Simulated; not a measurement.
The numbers below are computed, except where a source is named.
Task: Species: Np I. Configuration: [Rn] 5f4 6d1 7s1.5 7d0.5 (fractional occupations, a model configuration). Level of theory: Dirac Kohn-Sham, PBEsol, spin-unpolarised, spherical densities, point nucleus; open shells fill j = l - 1/2 first (a radial shooting solver on a logarithmic mesh with Libxc functionals). Some entries of the table are withheld. Estimate them.

orbital  occ.  eigenvalue (eV)  <1/r> (bohr^-1)
1s1/2       2        -118902.4            125.5
2s1/2       2        -22298.60            31.78
2p1/2       2        -21504.35            31.65
2p3/2       4        -17464.28            23.07
3s1/2       2        -5650.056            11.54
3p1/2       2              (1)            11.43
3p3/2       4              (2)            9.156
3d3/2       4        -3791.223            9.061
3d5/2       6        -3603.035            8.609
4s1/2       2        -1450.370            4.945
4p1/2       2        -1287.997            4.829
4p3/2       4        -1043.174            4.048
4d3/2       4        -785.9388              (3)
4d5/2       6        -741.0917              (4)
4f5/2       6        -402.7612            3.448
4f7/2       8        -390.9637            3.389
5s1/2       2        -325.7289            2.201
5p1/2       2        -262.2220              (5)
5p3/2       4        -203.3939              (6)
5d3/2       4        -110.7281            1.575
5d5/2       6        -101.9897            1.514
6s1/2       2              (7)           0.9271
6p1/2       2         -32.9797           0.8192
6p3/2       4         -23.4082           0.6955
5f5/2       4          -6.3098           0.9672
7s1/2     1.5          -5.8217           0.3262
5f7/2       0          -5.3551           0.9381
6d3/2       1          -4.2805           0.4329
6d5/2       0          -3.7239           0.4068
7d3/2     0.5          -0.4387              (8)
7d5/2       0          -0.4308              (9)

Result: 
(1) 3p1/2 eigenvalue (eV): -5290.175
(2) 3p3/2 eigenvalue (eV): -4356.632
(3) 4d3/2 <1/r> (bohr^-1): 3.870
(4) 4d5/2 <1/r> (bohr^-1): 3.711
(5) 5p1/2 <1/r> (bohr^-1): 2.088
(6) 5p3/2 <1/r> (bohr^-1): 1.797
(7) 6s1/2 eigenvalue (eV): -51.3933
(8) 7d3/2 <1/r> (bohr^-1): 0.07285
(9) 7d5/2 <1/r> (bohr^-1): 0.07166

Timing: the calculation behind this took 0.36 s of wall time on one thread (processor not recorded).
